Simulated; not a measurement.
A set of 12 reactions (isomerisation), with CCSD(T)/CBS values in kJ/mol:

```csv
reaction,ΔE
`BCBS` → `BSBC`,-57.1
`CN[SiH](C)O` → `CCO[SiH2]N`,51.3
`[SiH3]C[SiH]1CO1` → `O[Si]1([SiH3])CC1`,-44.8
`N[SiH2]O[SiH2]N` → `N[Si](N)(O)[SiH3]`,105.7
`[SiH3][CH]1[AlH][SiH2]1` → `[AlH2][SiH]1C[SiH2]1`,-5.2
`CC([SiH3])[SiH2]F` → `C[SiH](C)[SiH2]F`,-34.5
`FC1(Br)C[SiH2]1` → `F[Si]1(Br)CC1`,-369.8
`B1CO[SiH2]1` → `B1OC[SiH2]1`,-58.1
`[SiH3]/C=C/C[SiH3]` → `[SiH3]CC1C[SiH2]1`,51.4
`C[C@H]1CC[C@H](C)CC1` → `CC1(C)CCCCC1`,3.3
`CC[SiH](O)O` → `C[Si](C)(O)O`,-57.4
`C=C(C)C=S` → `C#CCCS`,82.3
```

Calculated with an electronic-structure code (gas phase, PBE0-D4/def2-TZVP geometries, no zero-point term in ΔE). CCSD(T)/CBS is the MP2 limit (def2-TZVPP, def2-QZVPP) plus CCSD(T) − MP2 in def2-TZVPP, frozen cores. DFT in def2-TZVPP. B3LYP here is the variant with VWN-RPA as its local correlation; programs differ in this. For Br outer-core shells are correlated without core-valence functions, which leaves a few kJ/mol of doubt a bond. Scalar relativity is left out up to krypton. One conformer a species, not always the lowest. Close contacts that the SMILES don't draw, and that count in the energies: H···Al 1.90 Å in `[SiH3][CH]1[AlH][SiH2]1`.

**Question.** Give the mean, mean absolute and largest difference (level minus CCSD(T)/CBS, kJ/mol) for: PBE-D4, PBE0-D4, B3LYP-D4, ωB97M-V, B2PLYP, PBE, r2SCAN, PBE0, B3LYP, HF/def2-TZVPP, CCSD/def2-TZVPP, SCS-MP2/def2-QZVPP, MP2/CBS(def2), CCSD/CBS(def2). (An estimate is asked.)

**Answer.** Computed: 
```
             level  mean  mean absolute  largest
            PBE-D4  -2.3           11.4     30.2
           PBE0-D4  -2.5            7.4    -18.3
          B3LYP-D4   2.1            4.8     14.2
           ωB97M-V   1.0            2.7      6.8
            B2PLYP   1.8            3.5      7.2
               PBE  -2.0           11.3     29.6
            r2SCAN  -0.3            5.4     17.0
              PBE0  -2.2            7.1    -15.2
             B3LYP   2.5            6.3     13.0
     HF/def2-TZVPP   6.5           13.3     36.7
   CCSD/def2-TZVPP   1.0            2.1      4.5
SCS-MP2/def2-QZVPP   2.1            5.0     14.1
     MP2/CBS(def2)  -0.8            5.1    -13.3
    CCSD/CBS(def2)   0.2            2.6     -7.2
```

The largest T1 diagnostic in the set is 0.016, for `B1OC[SiH2]1` (customary mark 0.02).

CCSD(T)/CBS is a level of theory with its own doubt, and the functionals carry their triple-zeta basis error, so these figures describe this set and don't rank the functionals.

Wall-clock times of runs on species here (9 to 24 atoms): PBE-D4/def2-TZVPP single point (24 runs), 1.5 to 18 s each on 2 to 5 threads, plus one NVIDIA H100 GPU for 3 of the runs; B97M-V/def2-TZVPP single point (16 runs), 4.5 to 24 s each on 2 to 5 threads, plus one NVIDIA H100 GPU for 2 of the runs; MP2/def2-QZVPP single point (24 runs), 3.1 to 61 s each on 2 to 5 threads, plus one NVIDIA H100 GPU for 4 of the runs; PBE0-D4/def2-TZVP vibrational analysis (13 runs), 72 s to 6.6 min each on 2 to 4 threads. They ran on various AMD EPYC, Arm Neoverse and Intel Xeon processors (where recorded). Some hosts and some GPUs were shared, so the times are rough. The program was a development build.
